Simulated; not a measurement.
`[SiH3]OC1=N[SiH2]1` + HBr → `BrC1=N[SiH2]1` + `O[SiH3]`  (substitution at a C–O bond)

Gas-phase electronic energies from the program, PBE0-D4/def2-TZVP geometries. CCSD(T)/CBS is the MP2 limit (def2-TZVPP, def2-QZVPP) plus CCSD(T) − MP2 in def2-TZVPP, frozen cores. Functionals use def2-TZVPP. For Br outer-core shells are correlated without core-valence functions, which leaves a few kJ/mol of doubt a bond. Scalar relativity is left out up to krypton.

`[SiH3]OC1=N[SiH2]1`:

```xyz
10

Si   -0.019   -0.119   -2.028
O     0.699   -0.633   -0.581
C     0.240   -0.167    0.562
N    -0.709    0.657    0.801
Si    0.068    0.095    2.307
H    -1.445   -0.512   -2.060
H     0.136    1.345   -2.183
H     0.754   -0.845   -3.059
H    -0.660   -0.848    3.183
H     0.936    1.027    3.059
```

HBr:

Cartesian coordinates in Å:
```
Br -0.417 -0.573 0.041
H 0.417 0.573 -0.041
```

`BrC1=N[SiH2]1`:

Z-matrix (Å, degrees):
```
Si
C 1 1.776
N 1 1.804 2 41.3
H 1 1.475 2 121.7 3 -97.9
H 1 1.475 2 121.7 3 97.8
Br 2 1.881 1 159.7 3 -180.0
```

`O[SiH3]`:

```xyz
6

O    -0.551    0.885    0.745
Si    0.002   -0.316   -0.238
H     0.090    1.495    1.111
H     0.688    0.230   -1.442
H    -1.192   -1.089   -0.647
H     0.963   -1.206    0.470
```

```
             level  ΔE (eV)
           ωB97M-V     0.18
            r2SCAN     0.13
SCS-MP2/def2-TZVPP     0.09
   CCSD/def2-TZVPP     0.16
CCSD(T)/def2-TZVPP     0.14
     HF/def2-QZVPP     0.25
SCS-MP2/def2-QZVPP     0.08
    CCSD/CBS(def2)     0.13
```

Question: What does CCSD(T)/CBS give? (An estimate is asked.)

Answer: The calculation gave: +0.11 eV. The listed levels differ from it by 0.07, 0.02, -0.02, 0.05, 0.03, 0.14, -0.03, 0.02 eV.

Largest T1 diagnostic among the species: 0.015.

From PBE to PBE0 (25 % exact exchange), in def2-TZVPP and without D4, ΔE moves by +0.05 eV. The D4 term adds +0.04 eV with B3LYP and +0.02 eV with PBE0; it sums over pairs of atoms, weighted by their polarisabilities, and B3LYP, whose exchange is more repulsive, gets the larger term.

B3LYP here is the variant with VWN-RPA as its local correlation; programs differ in this.

CCSD(T)/CBS has its own doubt, a few kJ/mol and more with outer-core shells, so smaller differences from it don't rank the levels.

Wall-clock times of runs on species here (2 to 10 atoms): PBE0-D4/def2-TZVPP single point (4 runs), 0.5 to 4.2 s each on 2 to 4 threads; B97M-V/def2-TZVPP single point (3 runs), 1.4 to 9.5 s each on 2 threads; wB97M-V/def2-TZVPP single point (4 runs), 1.5 to 15 s each on 2 to 4 threads; PBE0-D4/def2-TZVP relaxation (4 runs), 2.5 to 38 s each on 2 to 4 threads; PBE0-D4/def2-TZVP vibrational analysis (3 runs), 3.5 s to 1.9 min each on 2 threads; CCSD(T)/def2-TZVPP single point (4 runs), 0.89 s to 2.4 min each on 2 to 4 threads. They ran on AMD EPYC 7R13 or Arm Neoverse V1 (where recorded). Some hosts were shared with other jobs. The program was a development build.
